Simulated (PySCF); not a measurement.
## Polarisability and C₆ of At⁻ (astatine, charge -1)

[Rn], closed-shell 1S. Computed with PySCF 2.14 in aug-cc-pVTZ-PP with ECP60MDF, with a scalar-relativistic core potential. Coupled (time-dependent) response in atomic units; α is the mean over directions.

| method | mean α (bohr³) | C₆ (like pair) | S(−4) |
| --- | --- | --- | --- |
| UHF | 69.63 | 1096 | 1077 |
| PBE | 81.44 | 1337 | 1675 |
| PBE0 | 76.34 | 1230 | 1396 |
| B3LYP | 77.74 | 1254 | 1497 |
| BP86 | 82.91 | 1359 | 1767 |

S(−4) is the Cauchy moment in α(ω) = α(0) + S(−4) ω² + …

α(iu) at PBE0:

```
u (hartree)  α(iu) (bohr³)
          0          76.34
     0.0500          73.08
      0.100          65.39
      0.200          48.32
      0.300          35.32
      0.500          20.41
      0.750          12.01
       1.00          7.991
       1.50          4.397
       2.00          2.847
       3.00          1.506
       5.00         0.6338
```

A single London oscillator, α(iu) = α/(1 + u²/ω²), gives C₆ = (3/4) ω α². Matching the computed C₆ needs ω = 4 × 1230 / (3 × 76.34²) = 0.281 hartree.

For an ion, C₆ is the dispersion term alone; charge-induced terms of lower order in 1/R come first.

Energies and moments cover only the electrons outside the core potential. Spin-orbit coupling, which splits the p, d and f shells strongly at this Z, is absent.
